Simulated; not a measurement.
A set of 12 reactions (ligand exchange), with CCSD(T)/CBS values in kJ/mol:

| reaction | ΔE |
| --- | --- |
| `[OH][AlH][I]` + NH₃ → `[NH2][AlH][OH]` + HI | 68.2 |
| `[PH2][SnH2][SH]` + `NCS` → `NCSP` + `[SH][SnH3]` | 17.7 |
| `C[O][GeH]([F])[Cl]` + H–F → `[F][GeH]([F])[Cl]` + CH₃OH | -18.9 |
| `CO[Si](Cl)(Cl)Cl` + HCl → `Cl[Si](Cl)(Cl)Cl` + CH₃OH | 24.9 |
| `O[SiH]([SiH3])P` + HCl → `O[SiH]([SiH3])Cl` + PH₃ | -84.1 |
| `[OH][Cd][O][SiH3]` + HBr → `[OH][Cd][Br]` + `O[SiH3]` | -119.0 |
| `[SiH3]N[SiH2][SeH]` + H₂S → `[SiH3]N[SiH2]S` + H₂Se | 4.0 |
| `[SiH3][O][In]([Cl])[Cl]` + CH₃NH₂ → `C[NH][In]([Cl])[Cl]` + `O[SiH3]` | 25.0 |
| `[SiH3][N]([SiH3])[GeH3]` + `NB(O)F` → `NB(F)[O][GeH3]` + `[SiH3]N[SiH3]` | -19.8 |
| `OB(O)O` + `FC(F)(F)[SeH]` → `OB(O)[Se]C(F)(F)F` + H₂O | 62.9 |
| `O[SiH2]CS` + `O[SiH2][SiH3]` → `O[SiH2]O[SiH2][SiH3]` + CH₃SH | -125.4 |
| `[OH][Ga]([F])[Cl]` + HCl → `[OH][Ga]([Cl])[Cl]` + H–F | -39.4 |

Computed with an electronic-structure code on PBE0-D4/def2-TZVP structures; ΔE is electronic, products minus reactants. CCSD(T)/CBS is the MP2 limit (def2-TZVPP, def2-QZVPP) plus CCSD(T) − MP2 in def2-TZVPP, frozen cores. This one scheme is used for every species. DFT in def2-TZVPP. B3LYP here is the variant with VWN-RPA as its local correlation; programs differ in this. Elements past krypton have def2 core potentials. For Br, Cd, Ga, Ge, I, In, Se, Sn outer-core shells are correlated without core-valence functions, which leaves a few kJ/mol of doubt a bond. Scalar relativity is left out up to krypton. Each species was taken in one conformer, which may not be the lowest.

Q: Give the mean, mean absolute and largest difference (level minus CCSD(T)/CBS, kJ/mol) for: r2SCAN-D4, PBE0-D4, ωB97X-V, ωB97M-V, B2PLYP, PBE, PBE0, B3LYP, MP2/def2-TZVPP, SCS-MP2/def2-TZVPP, CCSD(T)/def2-TZVPP, MP2/def2-QZVPP, MP2/CBS(def2), CCSD/CBS(def2). (Best estimate.)

A: The calculation gave: 
```tsv
level	mean	mean absolute	largest
r2SCAN-D4	-1.3	4.2	-10.4
PBE0-D4	-1.0	4.2	8.4
ωB97X-V	-1.5	4.4	-9.8
ωB97M-V	-1.9	4.1	-9.0
B2PLYP	-1.7	5.7	-10.5
PBE	-1.2	7.1	15.5
PBE0	-1.8	5.7	-11.0
B3LYP	-2.9	7.4	-15.9
MP2/def2-TZVPP	0.2	2.2	8.9
SCS-MP2/def2-TZVPP	-0.1	4.6	10.9
CCSD(T)/def2-TZVPP	0.9	3.4	10.3
MP2/def2-QZVPP	-0.2	2.1	3.6
MP2/CBS(def2)	-0.7	3.0	6.4
CCSD/CBS(def2)	-0.5	2.1	5.2
```

The largest T1 diagnostic in the set is 0.016, for `[OH][Cd][O][SiH3]` (customary mark 0.02).

CCSD(T)/CBS is a level of theory with its own doubt, and the functionals carry their triple-zeta basis error, so these figures describe this set and don't rank the functionals.

Wall-clock times of runs on species here (2 to 13 atoms): PBE0-D4/def2-TZVPP single point (43 runs), 0.15 to 6.5 s each on 2 to 4 threads, plus one NVIDIA H100 GPU for one of the runs; wB97X-V/def2-TZVPP single point (43 runs), 0.4 to 15 s each on 2 to 4 threads, plus one NVIDIA H100 GPU for one of the runs; MP2/def2-QZVPP single point (29 runs), 4.3 to 39 s each on 2 to 4 threads, plus one NVIDIA H100 GPU for one of the runs; PBE0-D4/def2-TZVP vibrational analysis (36 runs), 0.8 s to 4 min each on 2 to 4 threads. They ran on various AMD EPYC, Arm Neoverse and Intel Xeon processors (where recorded). Some hosts and some GPUs were shared, and the program was a development build.
